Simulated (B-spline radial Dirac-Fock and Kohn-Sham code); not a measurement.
Pa 5s: cross section and angular parameters

System: the Pa atom in the configuration [Rn] 5f2 6d1 7s2; threshold 310.0 eV (tabulated edge). Method: Dirac-Hartree-Slater photoionisation with a Latter tail; cross sections with all multipoles, angular parameters from the dipole term and its interference with E2. Computed with a radial atomic solver.

Input file task.json (cfg lists n, l and occupation; rrms is the nuclear radius in fm):

```json
{"items": [{
  "Z": 91,
  "q": 0,
  "cfg": [[1, 0, 2], [2, 0, 2], [2, 1, 6], [3, 0, 2], [3, 1, 6], [3, 2, 10], [4, 0, 2], [4, 1, 6], [4, 2, 10], [4, 3, 14], [5, 0, 2], [5, 1, 6], [5, 2, 10], [5, 3, 2], [6, 0, 2], [6, 1, 6], [6, 2, 1], [7, 0, 2]],
  "A": 231,
  "rrms": 5.6995,
  "do": "xps",
  "hv": [55.8, 150, 192.0, 210.0, 257.0, 261.0, 296.0, 330.0, 341.0, 400, 417.0, 600, 702.0, 773.0, 1030.0, 1310.0, 1370.0, 1380.0, 1960.0, 2000, 2020.0, 2790.0, 4590.0, 5414.7, 6000, 6220.0, 8550.0, 8660.0, 9251.7, 15000],
  "edges": {"K": 112601.0, "L1": 21105.0, "L2": 20314.0, "L3": 16733.0, "M1": 5367.0, "M2": 5001.0, "M3": 4174.0, "M4": 3611.0, "M5": 3442.0, "N1": 1387.0, "N2": 1224.0, "N3": 1007.0, "N4": 743.0, "N5": 708.0, "N6": 371.0, "N7": 360.0, "O1": 310.0, "O2": 232.0, "O3": 187.0, "O4": 94.0, "O5": 94.0}
}]}
```

Run with: `python xray2_run.py task.json out`

For linearly polarised light dσ/dΩ = σ/(4π) [1 + β P₂(cos θ) + (δ + γ cos²θ) sin θ cos φ], with θ from the polarisation vector and φ the angle between the beam and the projection of the electron momentum on the plane normal to the polarisation.

```
hν (eV)  σ (kb)      β       γ
    330    50.6  0.496  -0.012
    341    50.3  0.569   0.017
    400    45.2  0.876   0.170
    417    43.8  0.941   0.208
    600    31.7  1.321   0.455
    702    26.7  1.420   0.527
    773    23.8  1.467   0.561
   1030    16.5  1.574   0.625
   1310    12.0  1.643   0.650
   1370    11.2  1.653   0.652
   1380    11.1  1.655   0.652
   1960    6.49  1.714   0.616
   2000    6.29  1.717   0.611
   2020    6.20  1.718   0.609
   2790    3.76  1.761   0.521
   4590    1.65  1.809   0.288
 5414.7    1.25  1.821   0.195
   6000    1.04  1.827   0.136
   6220   0.980  1.830   0.115
   8550   0.554  1.847  -0.058
   8660   0.541  1.848  -0.064
 9251.7       ?      ?       ?
  15000   0.191  1.868  -0.200
```

Task: Give the values at Ga Kα (9251.7 eV).

Result: σ = 0.479 kb, β = 1.851, γ = -0.094.
